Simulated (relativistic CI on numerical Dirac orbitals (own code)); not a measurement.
# Level scheme of Lv⁹⁰⁺

Computed by Dirac-Coulomb-Breit CI, separate exchange-only KLI orbitals for each configuration, model QED, unscaled Slater integrals (own radial code, finite nucleus).

Configurations in the expansion (outside the closed core [Ne]): 3s2 3p6 3d8, 3s2 3p5 3d9, 3s2 3p4 3d10, 3s 3p6 3d9, 3p6 3d10, 3s2 3p6 3d7 4s, 3s 3p5 3d10, 3s2 3p6 3d7 4p, 3s2 3p6 3d7 4d, 3s2 3p4 3d9 4s, 3s2 3p5 3d8 4s, 3s2 3p6 3d6 4s2, 3s2 3p6 3d7 4f, 3s2 3p4 3d9 4p, 3s2 3p6 3d6 4s 4p, 3s2 3p5 3d8 4p, 3s2 3p4 3d9 4d, 3s2 3p6 3d6 4s 4d, 3s2 3p6 3d7 5s, 3s2 3p6 3d6 4p2, 3s2 3p5 3d7 4s2, 3s2 3p5 3d8 4d, 3s 3p5 3d9 4s, 3s2 3p6 3d7 5p, 3s2 3p5 3d8 4f, 3s2 3p6 3d6 4p 4d, 3s2 3p5 3d7 4s 4p, 3s2 3p6 3d7 5d, 3s 3p6 3d8 4s, 3s 3p5 3d9 4p, 3s2 3p6 3d7 5f, 3s2 3p6 3d7 5g, 3s2 3p5 3d7 4p2, 3s2 3p4 3d8 4s2, 3s2 3p6 3d7 6s, 3s 3p6 3d7 4s2. Levels of other configurations are missing.

The lowest level is 3s2 3p6 3d8 3F_4, with 82 % of that term; Hund's rules for 3s2 3p6 3d8 give 3F with J = 4, in agreement.

```csv
No.,Configuration,Term,J,E (eV),%,Next component (%)
1,3s2 3p6 3d8,3F,4,0.00,82,18 1G
2,3s2 3p6 3d8,1D,2,17.71,48,44 3P
3,3s2 3p6 3d8,1S,0,57.79,58,42 3P
4,3s2 3p6 3d8,3F,3,562.40,100,
5,3s2 3p6 3d8,3P,2,580.24,51,27 3F
6,3s2 3p6 3d8,1G,4,585.48,82,18 3F
7,3s2 3p6 3d8,3P,1,592.09,100,
8,3s2 3p6 3d8,3F,2,1137.69,66,29 1D
9,3s2 3p6 3d8,3P,0,1183.68,58,42 1S
10,3s2 3p5 3d9,3F°,4,1235.29,100,
11,3s2 3p5 3d9,1D°,2,1254.07,48,41 3P°
12,3s2 3p5 3d9,3D°,3,1282.45,73,24 1F°
13,3s2 3p5 3d9,1P°,1,1303.57,59,32 3P°
14,3s2 3p5 3d9,3D°,2,1823.95,54,19 1D°
15,3s2 3p5 3d9,3F°,3,1839.51,54,41 1F°
16,3s2 3p5 3d9,3P°,1,1840.57,52,41 3D°
17,3s2 3p5 3d9,3P°,0,1840.58,100,
18,3s2 3p4 3d10,3P,2,2528.68,67,33 1D
19,3s2 3p4 3d10,1S,0,2566.90,66,34 3P
20,3d7(4F) 4s,5F,5,4293.02,51,41 3G
21,3d7(4F) 4s,3F,4,4300.59,41,23 1G
22,3d7(2P) 4s,3P,2,4321.24,50,18 3D
23,3d7(2P) 4s,1P,1,4324.26,32,31 3D
24,3d7(2D) 4s,3D,3,4335.85,54,21 5P
25,3d7(2D) 4s,1D,2,4340.39,32,22 3D
26,3d7(2G) 4p,3F°,4,4497.16,34,27 5D°
27,3d7(4F) 4p,3G°,5,4499.32,36,17 3H°
28,3d7(2P) 4p,3P°,1,4524.06,30,22 3D°
29,3d7(2P) 4p,3D°,2,4524.92,29,24 3F°
30,3d7(2D) 4p,3P°,2,4538.94,29,27 3D°
31,3d7(2D) 4p,3F°,3,4540.24,27,22 3D°
32,3s2 3p5 3d9,3P°,2,4679.91,48,36 3D°
33,3s2 3p5 3d9,3F°,3,4689.31,43,35 1F°
34,3d7(4F) 4s,5F,4,4860.47,71,11 1G
35,3d7(4F) 4s,3F,3,4865.53,45,33 5F
36,3d7(4F) 4s,5F,5,4868.37,42,27 3H
37,3d7(4F) 4s,3F,4,4873.98,41,37 3H
38,3d7(2H) 4s,3H,6,4881.57,100,
39,3d7(4P) 4s,5P,2,4882.30,34,23 3D
40,3d7(4P) 4s,5P,1,4882.43,28,26 3P
41,3d7(4P) 4s,5P,3,4884.15,51,27 3D
42,3d7(2H) 4s,1H,5,4886.48,60,39 3H
43,3d7(4P) 4s,3P,1,4888.01,49,19 1P
44,3d7(2P) 4s,3P,0,4890.71,100,
45,3d7(4P) 4s,3P,2,4891.46,42,21 1D
```

Energies count from the lowest computed level; ° marks odd parity. Percentages are summed over parent terms; the parents shown are those of the largest component, closed shells are left out there.

The mean weight of the leading LS term, summed over parents, in these 45 levels is 56 %, and that of the leading jj configuration (from the same eigenvectors) 100 %, so jj coupling describes them better and the LS labels are nominal.

At this charge energies of transitions that change n are usually good to better than 1 %, and those within a shell (Δn = 0) to a few per cent.

LS names give the leading component of a level, which can be under half, so a name can repeat, a term be missing and a line seem to break the LS rules.

Timing: the run behind this took 10 s (wall time) on one thread (processor not recorded).
